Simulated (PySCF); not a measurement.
C5H10N2Si.
Cartesian coordinates in Å at the GFN2-xTB level; atoms count from 1:
```
atom  x, y, z in Å
C1     3.356    0.424    0.227
C2     2.024   -0.048   -0.084
C3     0.928   -0.470   -0.327
C4    -0.429   -0.880   -0.659
C5    -1.239   -1.178    0.612
N6    -1.773    0.089    1.053
Si7   -2.001    1.190   -0.248
N8    -1.162    0.167   -1.351
H9     3.984    0.391   -0.663
H10    3.310    1.451    0.590
H11    3.803   -0.203    0.998
H12   -0.381   -1.777   -1.296
H13   -0.596   -1.613    1.385
H14   -2.035   -1.899    0.375
H15   -2.373    0.024    1.857
H16   -1.390    2.462    0.148
H17   -3.351    1.360   -0.794
H18   -0.682    0.514   -2.165
```

Level of theory: TDDFT CAM-B3LYP/def2-SVPD, vertical, gas phase, core orbitals frozen in the response (PySCF).

Ground-to-excited transition dipoles (e·a0, same axes as the geometry; the sign carries no meaning), for the states with f of 0.002 or more among the lowest 8:

```
state  E (hartree)      μx      μy      μz
   S1       0.2174  -0.089   0.115  -0.076
   S2       0.2251  -0.167  -0.053  -0.202
   S3       0.2312  -0.183  -0.075  -0.182
   S4       0.2364  -0.012  -0.230   0.014
   S6       0.2488   0.022  -0.042  -0.100
   S7       0.2505   0.146  -0.137  -0.043
   S8       0.2523  -0.211   0.052   0.099
```

(1) Work out the oscillator strengths.

(2) What angle do the transition dipoles of S2 and S3 make?

(3) How is the summed strength of these states shared among x, y and z?

Answers

(1) f = (2/3) ΔE |μ|² with ΔE in hartree (27.2114 eV).

| state | \|μ\|² (au) | \|μ\| (D) | f |
| --- | --- | --- | --- |
| S1 | 0.027 | 0.42 | 0.004 |
| S2 | 0.071 | 0.68 | 0.011 |
| S3 | 0.072 | 0.68 | 0.011 |
| S4 | 0.053 | 0.59 | 0.008 |
| S6 | 0.012 | 0.28 | 0.002 |
| S7 | 0.042 | 0.52 | 0.007 |
| S8 | 0.057 | 0.61 | 0.010 |

(2) |cos θ| = |μa·μb| / (|μa| |μb|) = 0.99, so θ ≈ 7° (taken between 0 and 90°, since the signs are arbitrary).

(3) (2/3) Σ ΔE μα² gives 0.022 for x, 0.015 for y and 0.016 for z, 0.053 in all.

One conformer stands for the species.

Time and hardware: the TDDFT CAM-B3LYP/def2-SVPD run behind this (18 atoms in its input) took 2.1 min (wall time) on one thread of Arm Neoverse N1, with a peak memory of 1.1 GiB. The host was shared with other jobs.
